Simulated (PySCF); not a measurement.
C₂H₇ClOSi, SMILES C[C@@H](O)[SiH2]Cl. Heavy atoms are numbered as in [CH3:1][C@@H:2]([OH:3])[SiH2:4][Cl:5]. Hydrogens are named by the atom that carries them.

Geometry optimised at PBE-D3(BJ)/def2-SVP. The structure was generated by enumeration; whether it is a known compound was not checked. The values are those of a single conformer.

These are PySCF with PBE/def2-TZVP values and carry that method's errors.

ESP charges are fitted to the potential on shells at 1.4 to 2.0 van der Waals radii. Atomic charges (e), one atom of each kind:

```json
[
 {"atom": "C1 (CH3)", "Mulliken": "-0.37", "meta-Löwdin": "-0.36", "ESP fit": "…", "IAO": "-0.44"},
 {"atom": "C2 (CH)", "Mulliken": "-0.03", "meta-Löwdin": "-0.09", "ESP fit": "0.38", "IAO": "-0.17"},
 {"atom": "O3 (OH)", "Mulliken": "-0.39", "meta-Löwdin": "-0.51", "ESP fit": "…", "IAO": "-0.53"},
 {"atom": "Si4 (SiH2)", "Mulliken": "0.29", "meta-Löwdin": "0.60", "ESP fit": "-0.07", "IAO": "0.73"},
 {"atom": "Cl5", "Mulliken": "-0.23", "meta-Löwdin": "-0.28", "ESP fit": "…", "IAO": "-0.30"},
 {"atom": "H on C1", "Mulliken": "0.11", "meta-Löwdin": "0.11", "ESP fit": "0.17", "IAO": "0.13"},
 {"atom": "H on C2", "Mulliken": "0.10", "meta-Löwdin": "0.13", "ESP fit": "0.09", "IAO": "0.16"},
 {"atom": "H on O3", "Mulliken": "0.29", "meta-Löwdin": "0.33", "ESP fit": "…", "IAO": "0.35"},
 {"atom": "H on Si4", "Mulliken": "-0.02", "meta-Löwdin": "-0.08", "ESP fit": "0.02", "IAO": "-0.11"}
]
```

Fill in the missing entries. (Estimate from the structure and the level; the computed values follow.)


- C1 (CH3), ESP fit: -0.64
- O3 (OH), ESP fit: -0.59
- Cl5, ESP fit: -0.10
- H on O3, ESP fit: 0.40

Computed Mayer and Wiberg (Löwdin basis) orders of the bonds:
```tsv
bond	Mayer	Wiberg
C1–C2	0.99	1.30
C2–O3	1.00	1.55
C2–Si4	0.99	1.08
Si4–Cl5	1.17	1.82
```
